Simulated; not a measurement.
Geometry optimisation of `C=COCCCC`.

```yaml
crystal:
  periodic: [false, false, false]
  atoms:
    - {symbol: C, position_ang: [-1.404940, -0.001350, 2.821290]}
    - {symbol: C, position_ang: [-0.170360, 0.020090, 2.342280]}
    - {symbol: O, position_ang: [0.259050, -0.258220, 1.092700]}
    - {symbol: C, position_ang: [-0.711330, -0.640530, 0.137360]}
    - {symbol: C, position_ang: [-0.032230, -0.933100, -1.198590]}
    - {symbol: C, position_ang: [0.386110, 0.320330, -1.969330]}
    - {symbol: C, position_ang: [1.587830, 1.025080, -1.353140]}
    - {symbol: H, position_ang: [-1.584150, 0.248740, 3.849370]}
    - {symbol: H, position_ang: [-2.266430, -0.260610, 2.232410]}
    - {symbol: H, position_ang: [0.676140, 0.286100, 2.962920]}
    - {symbol: H, position_ang: [-1.230830, -1.541830, 0.493410]}
    - {symbol: H, position_ang: [-1.454580, 0.160430, 0.018660]}
    - {symbol: H, position_ang: [-0.735610, -1.505810, -1.806510]}
    - {symbol: H, position_ang: [0.843760, -1.556020, -1.010860]}
    - {symbol: H, position_ang: [-0.459690, 1.010770, -2.016100]}
    - {symbol: H, position_ang: [0.630260, 0.029830, -2.994160]}
    - {symbol: H, position_ang: [1.842710, 1.912310, -1.929030]}
    - {symbol: H, position_ang: [2.449550, 0.361700, -1.341950]}
    - {symbol: H, position_ang: [1.374760, 1.322080, -0.330720]}
basis:
  gaussian: {orbitals: def2-TZVP}
hamiltonian: {xc: pbe0, dispersion: d4}
relax: {f_tol: 0.005, max_steps: 150}
```

```sh
$ dft run in.yaml --threads 2 --pin off --events-out ev --progress --plain --max-ram 32768MiB --backend cuda --devices 0, --max-vram 18GiB
```

Output, abridged:

```
Functional definition: PBE0
mean field -8457.21795440 eV, -310.7970273161 hartree, gradient 2.4e-5 eV, S^2 0.000000; 0 other end points of the search recorded, 0 dependent functions left out
relax step   1: F+E_penalty+E_count = -8457.54292810 eV  Δ(F+E_penalty+E_count) = +0.000e0 eV  max|allowed force component| = 5.514e-1 eV/Å  Δτ_max = 0.0000 Å  (30 SCF iters, accepted)
mean field -8457.24335832 eV, -310.7979608929 hartree, gradient 1.1e-5 eV, S^2 0.000000; 0 other end points of the search recorded, 0 dependent functions left out
relax step   2: F+E_penalty+E_count = -8457.56677801 eV  Δ(F+E_penalty+E_count) = -2.385e-2 eV  max|allowed force component| = 2.092e-1 eV/Å  Δτ_max = 0.0908 Å  (31 SCF iters, accepted)
mean field -8457.24687260 eV, -310.7980900404 hartree, gradient 1.1e-5 eV, S^2 0.000000; 0 other end points of the search recorded, 0 dependent functions left out
relax step   3: F+E_penalty+E_count = -8457.57104348 eV  Δ(F+E_penalty+E_count) = -4.265e-3 eV  max|allowed force component| = 4.551e-2 eV/Å  Δτ_max = 0.0268 Å  (31 SCF iters, accepted)
mean field -8457.24732842 eV, -310.7981067912 hartree, gradient 1.1e-5 eV, S^2 0.000000; 0 other end points of the search recorded, 0 dependent functions left out
relax step   4: F+E_penalty+E_count = -8457.57168542 eV  Δ(F+E_penalty+E_count) = -6.419e-4 eV  max|allowed force component| = 3.270e-2 eV/Å  Δτ_max = 0.0217 Å  (31 SCF iters, accepted)
mean field -8457.24743960 eV, -310.7981108771 hartree, gradient 1.1e-5 eV, S^2 0.000000; 0 other end points of the search recorded, 0 dependent functions left out
relax step   5: F+E_penalty+E_count = -8457.57202251 eV  Δ(F+E_penalty+E_count) = -3.371e-4 eV  max|allowed force component| = 3.857e-2 eV/Å  Δτ_max = 0.0302 Å  (32 SCF iters, accepted)
mean field -8457.24757193 eV, -310.7981157401 hartree, gradient 1.1e-5 eV, S^2 0.000000; 0 other end points of the search recorded, 0 dependent functions left out
relax step   6: F+E_penalty+E_count = -8457.57217606 eV  Δ(F+E_penalty+E_count) = -1.535e-4 eV  max|allowed force component| = 2.025e-2 eV/Å  Δτ_max = 0.0090 Å  (32 SCF iters, accepted)
mean field -8457.24760469 eV, -310.7981169441 hartree, gradient 1.1e-5 eV, S^2 0.000000; 0 other end points of the search recorded, 0 dependent functions left out
relax step   7: F+E_penalty+E_count = -8457.57221020 eV  Δ(F+E_penalty+E_count) = -3.414e-5 eV  max|allowed force component| = 6.697e-3 eV/Å  Δτ_max = 0.0071 Å  (33 SCF iters, accepted)
mean field -8457.24760389 eV, -310.7981169146 hartree, gradient 1.1e-5 eV, S^2 0.000000; 0 other end points of the search recorded, 0 dependent functions left out
relax step   8: F+E_penalty+E_count = -8457.57221971 eV  Δ(F+E_penalty+E_count) = -9.510e-6 eV  max|allowed force component| = 4.289e-3 eV/Å  Δτ_max = 0.0047 Å  (33 SCF iters, accepted)
mean field -8457.24760389 eV, -310.7981169146 hartree, gradient 1.1e-5 eV, S^2 0.000000; 1 other end points of the search recorded, 0 dependent functions left out
Total energy: -8457.57225828 eV, -310.8100477436 hartree
Atom 0 at    -1.408215    -0.028750     2.804491 Å, force    -0.000435     0.001910    -0.001365 eV/Å
Atom 1 at    -0.162091     0.011357     2.340308 Å, force     0.001022     0.000431     0.003405 eV/Å
Atom 2 at     0.270979    -0.259064     1.098345 Å, force    -0.003307    -0.000858    -0.001077 eV/Å
Atom 3 at    -0.709420    -0.646305     0.152805 Å, force     0.004289     0.000605    -0.002303 eV/Å
Atom 4 at    -0.055491    -0.914340    -1.183102 Å, force    -0.001678     0.003028     0.002247 eV/Å
Atom 5 at     0.400923     0.317203    -1.957522 Å, force     0.002388    -0.001416     0.002298 eV/Å
Atom 6 at     1.595186     1.049303    -1.365762 Å, force    -0.003733    -0.001196    -0.001096 eV/Å
Atom 7 at    -1.581663     0.220771     3.841851 Å, force    -0.001098    -0.001617    -0.000540 eV/Å
Atom 8 at    -2.264139    -0.297740     2.201377 Å, force     0.001721    -0.000041     0.000736 eV/Å
Atom 9 at     0.672482     0.286642     2.976925 Å, force     0.000665    -0.000426    -0.001137 eV/Å
Atom 10 at    -1.217037    -1.547571     0.519648 Å, force    -0.000755    -0.000061     0.000182 eV/Å
Atom 11 at    -1.463783     0.147826     0.064833 Å, force    -0.000279     0.000675     0.000579 eV/Å
Atom 12 at    -0.789422    -1.457872    -1.787620 Å, force     0.000544    -0.001119    -0.000767 eV/Å
Atom 13 at     0.786010    -1.598911    -1.029203 Å, force     0.000026    -0.000458    -0.000346 eV/Å
Atom 14 at    -0.445226     1.008327    -2.052870 Å, force    -0.000473     0.000001    -0.000142 eV/Å
Atom 15 at     0.646532     0.003485    -2.977579 Å, force     0.000457     0.000635    -0.000694 eV/Å
Atom 16 at     1.902847     1.873979    -2.013242 Å, force    -0.000052    -0.000482     0.000670 eV/Å
Atom 17 at     2.449404     0.375690    -1.254498 Å, force     0.000359     0.000310     0.000401 eV/Å
Atom 18 at     1.372145     1.455960    -0.379173 Å, force     0.000339     0.000079    -0.001050 eV/Å
Dipole moment:    -0.110198    -0.060203    -0.151752 e Å
```

Hardware: 2 threads of an AMD EPYC 7R13 on a shared host and a share of an NVIDIA H100 80 GB. Wall time 28 s, peak host memory 0.91 GiB.
